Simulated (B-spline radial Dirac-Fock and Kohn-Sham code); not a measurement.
**Electron momentum distribution of Es²⁺: Compton profiles**

System: einsteinium as Es²⁺ in the configuration [Rn] 5f11.

The run's input, task.json:

```json
{"items": [{
  "Z": 99,
  "q": 2,
  "cfg": [[1, 0, 2], [2, 0, 2], [2, 1, 6], [3, 0, 2], [3, 1, 6], [3, 2, 10], [4, 0, 2], [4, 1, 6], [4, 2, 10], [4, 3, 14], [5, 0, 2], [5, 1, 6], [5, 2, 10], [5, 3, 11], [6, 0, 2], [6, 1, 6]],
  "A": 252,
  "rrms": 5.8505,
  "do": ["scatter"],
  "s": [0.0, 0.05, 0.1, 0.15, 0.2, 0.25, 0.3, 0.35, 0.4, 0.45, 0.5, 0.6, 0.7, 0.8, 0.9, 1.0, 1.1, 1.2, 1.4, 1.6, 1.8, 2.0, 2.5, 3.0, 3.5, 4.0, 5.0, 6.0],
  "pz": [0, 0.1, 0.2, 0.3, 0.4, 0.5, 0.6, 0.8, 1.0, 1.2, 1.4, 1.6, 1.8, 2.0, 2.5, 3.0, 4.0, 5.0, 7.0, 10.0, 15.0, 20.0, 30.0, 40.0, 60.0, 100.0],
  "hv_scatter": [2000, 8047.8, 17479.3, 30000, 50000, 100000, 200000, 500000]
}]}
```

Command: `python xray_run.py task.json out`

Model: the impulse approximation on configuration-average Dirac-Fock orbitals. Program: a radial B-spline solver. pz is in atomic units of momentum; subshell profiles are per electron, for a selection of subshells; open shells are spread over both j values by their weights.

| pz | J total | J 2p3/2 | J 6s1/2 | J 6p3/2 |
| --- | --- | --- | --- | --- |
| 0 | 9.876 | 0.0140 | 0.495 | 0.403 |
| 0.2 | 9.819 | 0.0140 | 0.470 | 0.402 |
| 0.3 | 9.742 | 0.0140 | 0.442 | 0.399 |
| 0.4 | 9.626 | 0.0140 | 0.405 | 0.392 |
| 0.5 | 9.465 | 0.0140 | 0.363 | 0.379 |
| 0.6 | 9.262 | 0.0140 | 0.317 | 0.359 |
| 0.8 | 8.748 | 0.0140 | 0.227 | 0.301 |
| 1 | 8.157 | 0.0140 | 0.151 | 0.229 |
| 1.2 | 7.575 | 0.0140 | 0.0970 | 0.159 |
| 1.4 | 7.056 | 0.0140 | 0.0640 | 0.102 |
| 1.6 | 6.619 | 0.0140 | 0.0473 | 0.0621 |
| 1.8 | 6.253 | 0.0140 | 0.0409 | 0.0378 |
| 2 | 5.934 | 0.0140 | 0.0395 | 0.0248 |
| 2.5 | 5.222 | 0.0140 | 0.0379 | 0.0169 |
| 3 | 4.532 | 0.0140 | 0.0291 | 0.0165 |
| 4 | 3.324 | 0.0140 | 0.0101 | 0.00933 |
| 5 | 2.556 | 0.0140 | 0.00488 | 0.00334 |
| 7 | 1.840 | 0.0139 | 0.00382 | 0.00169 |
| 10 | 1.199 | 0.0137 | 0.000790 | 0.000712 |
| 15 | 0.6055 | 0.0130 | 0.000475 | 0.000183 |
| 20 | 0.3493 | 0.0116 | 0.000120 | 0.000118 |
| 30 | 0.1431 | 0.00787 | 5.38e-05 | 1.52e-05 |
| 40 | 0.07001 | 0.00455 | 2.33e-05 | 1.25e-05 |
| 60 | 0.02338 | 0.00127 | 2.17e-06 | 5.04e-06 |
| 100 | 0.005791 | 0.000115 | 1.39e-06 | < 1e-6 |

J(0) = 9.876. The 6p3/2 subshell gives the largest part, 16 %.

Mean momentum ⟨p⟩ by subshell (a.u.): 1s1/2 129, 2s1/2 45.8, 2p1/2 59.0, 2p3/2 45.1, 3s1/2 22.4, 3p1/2 26.6, 3p3/2 22.4, 3d3/2 26.9, 3d5/2 25.7, 4s1/2 12.0, 4p1/2 13.6, 4p3/2 11.9, 4d3/2 13.4, 4d5/2 12.9, 4f5/2 14.3, 4f7/2 14.0, 5s1/2 6.18, 5p1/2 6.67, 5p3/2 5.85, 5d3/2 6.00, 5d5/2 5.76, 5f5/2 4.67, 5f7/2 4.51, 6s1/2 2.56, 6p1/2 2.60, 6p3/2 2.10.

Values without a named source are computed, but for edge energies of neutral atoms, which are taken from tables.
